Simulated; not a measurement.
Values are calculated unless marked as measured or tabulated.
Am21+, 74 electrons, occupied as [Xe] 4f14 5d6 (the NIST ground configuration).

Level of theory: Dirac Kohn-Sham, PBE, spin-unpolarised, spherical densities, finite nucleus; open shells fill j = l - 1/2 first; Fermi nuclear charge, rms radius 5.9048 fm (a radial shooting solver on a logarithmic mesh with Libxc functionals).

Energy parts (eV):
part                       energy
total                  -825712.39
kinetic                1028761.08
electron-nucleus      -2111772.96
Hartree                 270620.92
exchange-correlation    -13321.43

Orbitals (lengths in bohr, moments of r in powers of bohr; <r^-3> diverges for s and p1/2):
orbital,occ.,eigenvalue (eV),<1/r>,<r^-3>
1s1/2,2,-125555.0,129.8,-
2s1/2,2,-24125.35,33.07,-
2p1/2,2,-23335.01,33.07,-
2p3/2,4,-18840.62,23.65,39740
3s1/2,2,-6503.173,12.00,-
3p1/2,2,-6136.796,11.92,-
3p3/2,4,-5091.585,9.422,10010
3d3/2,4,-4507.477,9.325,1787
3d5/2,6,-4299.155,8.839,1349
4s1/2,2,-2027.558,5.161,-
4p1/2,2,-1859.402,5.057,-
4p3/2,4,-1580.648,4.202,2709
4d3/2,4,-1312.082,4.028,458.3
4d5/2,6,-1261.094,3.858,336.6
4f5/2,6,-908.0946,3.613,85.42
4f7/2,8,-894.2927,3.549,79.66
5s1/2,2,-791.3968,2.388,-
5p1/2,2,-722.1017,2.293,-
5p3/2,4,-646.1447,1.994,752.3
5d3/2,4,-539.8585,1.833,117.0
5d5/2,2,-526.9191,1.777,86.46

The highest occupied level is 5d5/2 at -526.92 eV. For comparison, the ionisation energy in NIST's Atomic Spectra Database is 541 eV (theoretical). In exact Kohn-Sham theory the highest level is minus the ionisation energy; the functional's error, spin-orbit coupling or QED terms that a run lacks, the filling of open shells and the uncertainty of a tabulated value can all part the two. Summed over all electrons, <r^2> = 11.97 bohr^2, which gives a Langevin (diamagnetic) susceptibility term of -9.48 x 10^-6 cm^3/mol. The density falls to 0.001 e/bohr^3 at r = 1.72 bohr.

Beside tabulated values, note that spin-unpolarised runs miss the spin-polarisation part of the exchange energy of open shells.

The calculation behind this needed 0.14 s of wall time on one thread (processor not recorded).
